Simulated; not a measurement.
The numbers below are computed, except where a source is named.
Species: Rh+. Configuration: [Kr] 4d7 5d1 (not the ground configuration). Code: a radial shooting solver on a logarithmic mesh with Libxc functionals. Model: Dirac Kohn-Sham, AM05, spin-unpolarised, spherical densities, point nucleus; open shells are shared between the two j in proportion to 2j + 1.

Normalised radial functions P(r) = r R(r) (large component), r in bohr:

| r | 4s1/2 | 4p1/2 | 4d5/2 |
|---|---|---|---|
| 0.005252 | 0.1624 | 0.0163 | 0.0001 |
| 0.007117 | 0.1968 | 0.0263 | 0.0003 |
| 0.009723 | 0.2301 | 0.0430 | 0.0006 |
| 0.01328 | 0.2529 | 0.0696 | 0.0015 |
| 0.01815 | 0.2512 | 0.1104 | 0.0035 |
| 0.02459 | 0.2082 | 0.1673 | 0.0079 |
| 0.0336 | 0.1040 | 0.2432 | 0.0177 |
| 0.0459 | -0.0655 | 0.3258 | 0.0377 |
| 0.06221 | -0.2627 | 0.3832 | 0.0749 |
| 0.08499 | -0.4103 | 0.3639 | 0.1403 |
| 0.1161 | -0.3702 | 0.2027 | 0.2378 |
| 0.1586 | -0.0584 | -0.1132 | 0.3523 |
| 0.215 | 0.3952 | -0.4573 | 0.4315 |
| 0.2937 | 0.6528 | -0.5940 | 0.3963 |
| 0.4012 | 0.3448 | -0.2873 | 0.1725 |
| 0.5481 | -0.4343 | 0.3819 | -0.2206 |
| 0.7429 | -1.0747 | 0.9669 | -0.6253 |
| 1.015 | -1.1142 | 1.0877 | -0.8642 |
| 1.387 | -0.6727 | 0.7528 | -0.8311 |
| 1.894 | -0.2439 | 0.3350 | -0.6046 |
| 2.567 | -0.0520 | 0.0950 | -0.3401 |
| 3.507 | -0.0052 | 0.0143 | -0.1363 |
| 4.791 | -0.0002 | 0.0010 | -0.0367 |
| 6.493 | 0.0000 | 0.0000 | -0.0061 |
| 8.871 | 0.0000 | 0.0000 | -0.0004 |
| 12.12 | 0.0000 | 0.0000 | 0.0000 |
| 16.56 | 0.0000 | 0.0000 | 0.0000 |

4s1/2: eigenvalue -98.156 eV, 3 radial nodes at r = 0.0412, 0.165, 0.466 bohr, <r> = 0.978 bohr, 90 % of the charge inside 1.42 bohr. 4p1/2: eigenvalue -68.768 eV, 2 radial nodes at r = 0.144, 0.464 bohr, <r> = 1.05 bohr, 90 % of the charge inside 1.56 bohr. 4d5/2: eigenvalue -20.504 eV, 1 radial node at r = 0.466 bohr, <r> = 1.46 bohr, 90 % of the charge inside 2.30 bohr.

Run time: the calculation behind this took 0.15 s of wall time on one thread (processor not recorded).
